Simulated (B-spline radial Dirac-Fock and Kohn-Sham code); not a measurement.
## Core and valence levels of Ra⁺

System: the Ra⁺ ion, configuration [Rn] 7s1; nuclear rms radius 5.7211 fm (A = 226).

The computed values come from a radial B-spline solver: Dirac-Fock ΔSCF + Breit + QED. Correlation energy is missing from these numbers. Energies are counted from the vacuum level. Subshells whose hole state is unreliable or did not converge are left out.

All terms are in eV, carry their sign (relaxation lowers the binding energy) and add up to the binding energy; ⟨r⟩ is the mean radius of the orbital in the initial state.

```csv
subshell,−ε (Koopmans),relaxation,Breit,self-energy,vacuum polarisation,binding energy,⟨r⟩ (bohr)
K (1s),104653.4,-100.64,-411.19,-285.68,66.96,103922.8,0.015
L1 (2s),19397.6,-60.16,-49.72,-45.29,10.15,19252.5,0.060
L2 (2p1/2),18647.8,-65.69,-82.30,-2.99,0.98,18497.8,0.049
L3 (2p3/2),15568.6,-60.40,-45.42,-4.01,-0.32,15458.4,0.059
M1 (3s),4894.8,-33.70,-9.53,-10.59,2.35,4843.4,0.157
M2 (3p1/2),4556.1,-35.18,-16.25,-0.94,0.25,4504.0,0.148
M3 (3p3/2),3847.3,-32.27,-8.28,-1.02,-0.10,3805.6,0.165
M4 (3d3/2),3306.6,-35.81,-7.07,0.73,-0.11,3264.3,0.143
M5 (3d5/2),3160.8,-34.84,-4.58,0.35,-0.11,3121.7,0.148
N1 (4s),1248.5,-15.03,-2.03,-2.74,0.61,1229.3,0.343
N2 (4p1/2),1097.0,-15.12,-3.61,-0.17,0.06,1078.2,0.343
N3 (4p3/2),914.2,-13.57,-1.53,-0.19,-0.04,898.9,0.377
N4 (4d3/2),669.9,-13.74,-1.03,0.23,-0.04,655.3,0.377
N5 (4d5/2),635.6,-13.27,-0.45,0.14,-0.04,622.0,0.387
N6 (4f5/2),314.4,-13.80,0.16,0.20,-0.03,301.0,0.384
N7 (4f7/2),306.0,-13.55,0.41,0.16,-0.03,293.0,0.390
O1 (5s),277.6,-5.51,-0.35,-0.61,0.14,271.2,0.737
O2 (5p1/2),218.9,-5.23,-0.64,0.00,0.01,213.0,0.773
O3 (5p3/2),178.8,-4.59,-0.19,0.00,-0.01,174.0,0.850
O4 (5d3/2),90.23,-3.94,-0.04,0.07,-0.01,86.32,0.979
O5 (5d5/2),84.39,-3.76,0.06,0.06,-0.01,80.73,1.009
P2 (6p1/2),31.85,-1.10,-0.08,0.01,0.00,30.68,1.918
P3 (6p3/2),25.47,-0.85,-0.01,0.01,0.00,24.62,2.156
Q1 (7s),9.49,-0.04,0.00,-0.01,0.00,9.44,4.516
```

For the deepest level, K (1s), the Breit terms make up -0.396 % of the binding energy, QED -0.210 % and orbital relaxation -0.097 %.

Spin-orbit splittings: 2p 3039.4 eV, 3p 698.4 eV, 3d 142.7 eV, 4p 179.3 eV, 4d 33.28 eV, 4f 7.95 eV, 5p 38.94 eV, 5d 5.59 eV.

Going to the tabulated ground configuration of the next ion removes an electron from Q1 (7s), computed at 9.44 eV. NIST lists 10.14718 eV as the ionisation energy of this species (measured), +0.71 eV from the computed value. The gap is mostly the missing electron correlation.
